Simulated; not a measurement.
Harmonic frequencies (cm⁻¹) at PBE0-D4/def2-TZVP from the program: 84, 218, 246, 296, 383, 570, 671, 764, 825, 890, 964, 1019, 1024, 1169, 1228, 1305, 1429, 2654, 2700, 3078, 3795.

Each molecule was computed in one conformer, which needn't be the lowest.

Which molecule is it?
A. `OCB(F)S`
B. `N[BH][SnH]([F])[Cl]`
C. `FBOCS`
D. `OBC(F)S`

D.

Wall-clock times of runs on species here: PBE0-D4/def2-TZVP vibrational analysis (4 runs), 2.3 to 5.4 min each. They ran on 2 to 4 threads of various Arm Neoverse and Intel Xeon processors (where recorded). Some shared hosts; development build.
